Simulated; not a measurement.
Exchange energies: the exact (Fock) value of the Kohn-Sham orbitals and density-functional approximations, as 100 (|E| - |E exact|)/|E exact|, negative where the magnitude is too small. Species: Bi4+ [Xe] 4f14 5d10 6s1; Ga2+ [Ar] 3d10 4s1; Rg [Rn] 5f14 6d10 7s1. Calculated with a radial shooting solver on a logarithmic mesh with Libxc functionals: non-relativistic Kohn-Sham, exchange-only B88, spin-polarised, spherical densities, point nucleus. Every spin shell is full or empty, so the densities are truly spherical. Functionals are evaluated on that one density, not self-consistently.

functional           Bi4+      Ga2+        Rg
exact (hartree)  -365.077  -72.9620  -586.847
LDA                 -3.77     -5.70     -3.29
B88                 +0.04     +0.29     +0.02
PBE                 -0.37     -0.20     -0.35
PBEsol              -1.80     -2.45     -1.59
revPBE              -0.28     +0.02     -0.29
OPTX                +1.92     +0.97     +2.24
WC                  -0.64     -0.83     -0.56
AM05                -3.57     -5.17     -3.15
SOGGA               -1.80     -2.47     -1.60
B86b                -0.03     +0.31     -0.05
TPSS                -0.46     +0.19     -0.52
revTPSS             -0.92     -0.55     -0.90
MS2                 -0.69     -0.19     -0.70
Tao-Mo              -0.85     -0.40     -0.84

Run times: 3 timed runs behind this needed 0.25 to 0.52 s of wall time each, on one thread (processor not recorded).
